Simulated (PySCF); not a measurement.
Spectrum to structure. The calculation used PySCF 2.14.0, density-fitted response routines, TDDFT CAM-B3LYP/def2-SVPD, vertical, gas phase, core orbitals frozen in the response. Geometries: GFN2-xTB, one conformer each.

```json
{"state": "S1", "E (eV)": "4.06", "λ (nm)": "305.7", "f": "0.0010"}
{"state": "S2", "E (eV)": "4.46", "λ (nm)": "278.2", "f": "0.020"}
{"state": "S3", "E (eV)": "4.56", "λ (nm)": "271.9", "f": "0.0000"}
{"state": "S4", "E (eV)": "4.68", "λ (nm)": "265.0", "f": "0.0017"}
{"state": "S5", "E (eV)": "5.21", "λ (nm)": "238.0", "f": "0.386"}
{"state": "S6", "E (eV)": "5.31", "λ (nm)": "233.4", "f": "0.332"}
{"state": "S7", "E (eV)": "5.75", "λ (nm)": "215.7", "f": "0.0000"}
{"state": "S8", "E (eV)": "5.89", "λ (nm)": "210.6", "f": "0.0050"}
```

Task: Which candidate is it?
A. `C#CC1=C(C#N)OC(C)=P1`
B. `N#Cc1cpc(F)pc1`
C. `Cc1occ(C(F)(F)F)p1`

Result: B. Its S1, at 4.06 eV, is the lowest among the candidates; the nearest of the others has S1 at 4.73 eV. S1 is HOMO→LUMO (60%), HOMO-1→LUMO+1 (39%). Löwdin shares by element: HOMO carbon 37% or more, fluorine 12%, phosphorus 12% or more (atoms not listed hold the other 38%); LUMO phosphorus 43%, carbon 36% or more (atoms not listed hold the other 21%). At the same level the other candidates give, for their lowest levels:
- `C#Cc1pc(C)oc1C#N`: 4.73 eV (f 0.167); 5.02 eV (f 0.036); 5.09 eV (f 0.000); 5.40 eV (f 0.304); 5.77 eV (f 0.001); T1 2.94 eV; HOMO -8.41, LUMO -1.06 eV
- `Cc1occ(C(F)(F)F)p1`: 5.29 eV (f 0.142); 5.74 eV (f 0.046); 6.08 eV (f 0.002); 6.19 eV (f 0.010); 6.65 eV (f 0.020); T1 3.14 eV; HOMO -8.29, LUMO -0.17 eV
Triplets come from the Tamm–Dancoff approximation.

Time and hardware: 3 timed runs behind this (TDDFT CAM-B3LYP/def2-SVPD; inputs of 11 to 14 atoms) took 48 s to 3.1 min of wall time each, on one thread of Arm Neoverse V1 (where recorded). Some hosts were shared with other jobs.
